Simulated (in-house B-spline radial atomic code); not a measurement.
PBE excitations of Rf⁴⁺

Method: PBE. Computed with a B-spline radial code for spherical atoms: linear response of the closed shell [Rn] 5f14 with the functional's adiabatic kernel; scalar-relativistic (spin-free one-electron X2C), finite nucleus, no spin-orbit coupling, no double excitations, S, P, D and F terms only; shells from n = 4 respond. Only terms of natural parity with L up to 3 were computed.

Spin-orbit coupling is strong here, so these LS terms don't match observed levels.

Command:
```bash
python run_td.py task.json out
```
Settings (radii: box in bohr, nucleus in fm):
```
Z                        104
electrons                100
configuration            [Rn] 5f14
hamiltonian              x2c
method                   pbe,pbe
box_radius               19.1
rms_radius               5.95324
intervals                70
```

Cost of the run: 12 s on 1 thread of Arm Neoverse N1, on a shared host.

The lowest states, in the order of their Tamm-Dancoff energies; the method's threshold (minus the highest occupied level) is 55.94 eV. Labels give the largest channel, * marks a mixed state, and oscillator strengths are full-response dipole values. Semilocal kernels can invert the small singlet-triplet splittings of Rydberg terms. Energies in eV:

```tsv
state	full response	Tamm-Dancoff	oscillator strength
5f → 6d 3P	?	?	-
5f → 6d 3F	19.714	19.736	-
5f → 7s 3F	19.932	19.937	-
5f → 7s 1F	20.086	20.089	-
5f → 6d 1F	20.372	20.387	-
5f → 6d 1P	21.815	22.136	0.351
5f → 7p 3D	29.656	29.660	-
5f → 7p 1D	29.978	29.994	-
6p → 6d 3P	?	?	-
6p → 6d 3F	35.16	35.21	-
```

(1) Where does 5f → 6d 3P lie?

(2) Where does 6p → 6d 3P lie?

(3) How large is the singlet-triplet splitting of 5f → 7s (F terms) in Tamm-Dancoff?

(4) What polarisabilities and dispersion coefficient does the method give?

## Answers

(1) At 19.371 eV in full response, 19.420 eV in Tamm-Dancoff.

(2) At 34.69 eV in full response, 34.75 eV in Tamm-Dancoff.

(3) 0.152 eV, from the unrounded values.

(4) Dipole 4.503 bohr³, quadrupole 7.372 bohr⁵, C6 28.79 hartree·bohr⁶ for two such species.
